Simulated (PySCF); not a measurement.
Stepwise substitution at one centre (Ga OCH3-C2H5). Gas-phase values, no solvent. One relaxed conformer stands for each flexible species; it need not be the lowest. Strings in code marks are SMILES.

All values below come from PBE-D3(BJ)/def2-TZVP // PBE0-D3(BJ)/def2-SVP in PySCF. Excitations are Tamm–Dancoff values on a coarser integration grid. The basis has no diffuse functions, so Rydberg states are missing or too high.

```csv
species,LUMO (eV),S1–T1 gap (TDA) (eV)
0 of 3 OCH3 replaced by C2H5 (`C[O][Ga]([O]C)[O]C`),…,0.26
1 of 3 OCH3 replaced by C2H5 (`[CH2]([Ga]([O]C)[O]C)C`),…,0.19
2 of 3 OCH3 replaced by C2H5 (`C[CH2][Ga]([CH2]C)[O]C`),-1.07,0.21
3 of 3 OCH3 replaced by C2H5,-1.34,0.26
```

### Question
Some entries are withheld; supply them.

### Answer

- 0 of 3 OCH3 replaced by C2H5 (`C[O][Ga]([O]C)[O]C`), LUMO (eV): -1.67
- 1 of 3 OCH3 replaced by C2H5 (`[CH2]([Ga]([O]C)[O]C)C`), LUMO (eV): -0.93
